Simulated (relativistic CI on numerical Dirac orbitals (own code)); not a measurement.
## Electric-dipole transitions in Sg96+

Computed by Dirac-Coulomb-Breit CI, separate exchange-only KLI orbitals for each configuration, model QED (radiative potential, 1s self-energy scaled to tabulated hydrogen-like ionisation energies), unscaled Slater integrals (own radial code, finite nucleus).

Configurations in the expansion (outside the closed core 1s2): 2s2 2p6, 2s2 2p5 3s, 2s2 2p5 3p, 2s2 2p5 3d, 2s 2p6 3s, 2s 2p6 3p, 2s2 2p5 4s, 2s2 2p5 4p, 2s 2p6 3d, 2s2 2p5 4d, 2s2 2p4 3s2, 2s2 2p5 4f, 2s2 2p4 3s 3p, 2s2 2p4 3s 3d, 2s2 2p4 3p2, 2s2 2p4 3p 3d. Levels of other configurations are missing.

```
λ vac (nm)                  Lower                  Upper   A (s⁻¹)  E lower (eV)  E upper (eV)
   0.04489       2s2 2p6 1S_0 [1]  2s2 2p5 3d 3D°_1 [53]  9.03e+15           0.0       27620.8
   0.06202       2s2 2p6 1S_0 [1]  2s2 2p5 3d 1P°_1 [17]  1.26e+16           0.0       19989.9
   0.13789    2s2 2p5 3p 3D_3 [6]   2s 2p6 3p 3P°_2 [56]  6.78e+14       19215.2       28206.7
   0.13809   2s2 2p5 3s 3P°_2 [2]    2s 2p6 3s 3S_1 [26]  8.04e+14       16655.7       25634.3
   0.17575    2s2 2p5 3p 3D_3 [6]  2s2 2p5 4d 3F°_4 [38]  6.09e+14       19215.2       26269.7
   0.17607    2s2 2p5 3p 3P_2 [8]  2s2 2p5 4d 3D°_3 [40]  4.87e+14       19238.8       26280.6
   0.18099  2s2 2p5 3d 3F°_2 [52]   2s2 2p5 4f 3G_3 [82]  1.24e+15       27593.8       34444.0
   0.18120  2s2 2p5 3d 3F°_3 [11]   2s2 2p5 4f 3G_4 [42]  1.24e+15       19475.9       26318.1
   0.18126  2s2 2p5 3d 3P°_1 [12]   2s2 2p5 4f 3F_2 [44]  7.64e+14       19482.4       26322.5
   0.18153  2s2 2p5 3d 3D°_2 [13]   2s2 2p5 4f 3F_3 [45]  9.85e+14       19494.3       26324.2
   0.19119  2s2 2p5 3d 3F°_4 [14]   2s2 2p5 4f 3G_5 [46]  1.24e+15       19920.3       26405.0
   0.19148  2s2 2p5 3d 1D°_2 [15]   2s2 2p5 4f 1F_3 [48]  1.01e+15       19934.5       26409.5
   0.19188  2s2 2p5 3d 3D°_3 [16]   2s2 2p5 4f 3F_4 [49]  1.10e+15       19949.4       26411.0
   0.19317  2s2 2p5 3d 1P°_1 [17]   2s2 2p5 4f 1D_2 [47]  9.81e+14       19989.9       26408.5
   0.21679    2s2 2p5 3p 3D_3 [6]  2s2 2p5 4s 3P°_2 [20]  2.69e+14       19215.2       24934.3
   0.47997   2s2 2p5 3s 3P°_2 [2]    2s2 2p5 3p 3P_2 [8]  3.81e+13       16655.7       19238.8
   0.48440   2s2 2p5 3s 3P°_2 [2]    2s2 2p5 3p 3D_3 [6]  7.39e+13       16655.7       19215.2
   0.48612    2s2 2p5 3p 3D_2 [4]  2s2 2p5 3d 3F°_3 [11]  5.35e+13       16925.4       19475.9
    1.1869  2s2 2p5 4s 3P°_2 [20]   2s2 2p5 4p 3D_3 [30]  1.75e+13       24934.3       25978.9
    1.1979   2s2 2p5 4p 3D_2 [23]  2s2 2p5 4d 3F°_3 [35]  1.54e+13       25042.4       26077.4
```

Terms are leading LS components. Brackets give the number of a level in order of energy, since labels repeat. The list gives strong lines, with weight on those to low levels, without lines whose two gauges differ by over a factor of 2.5, among the lowest 83 of 387 levels, so that lines to higher ones, which can be the strongest, are missing. Levels whose partners in the same complex of configurations lie outside the list can be far off, and so can their lines. Rates are taken at the computed energies, electric ones in the length gauge.

At this charge energies of transitions that change n are usually good to better than 1 %, and those within a shell (Δn = 0) to a few per cent.

From the table, what is the radiative lifetime of 2s2 2p5 3d 3D°_1?

The listed rates from this level add up to about 9.03e+15 s⁻¹, 99 % of its decay; with all channels τ = 1.10e-16 s.

LS names give the leading component of a level, which can be under half, so a name can repeat, a term be missing and a line seem to break the LS rules.

Run time: the run behind this took 2 s of wall time on one thread (processor not recorded).
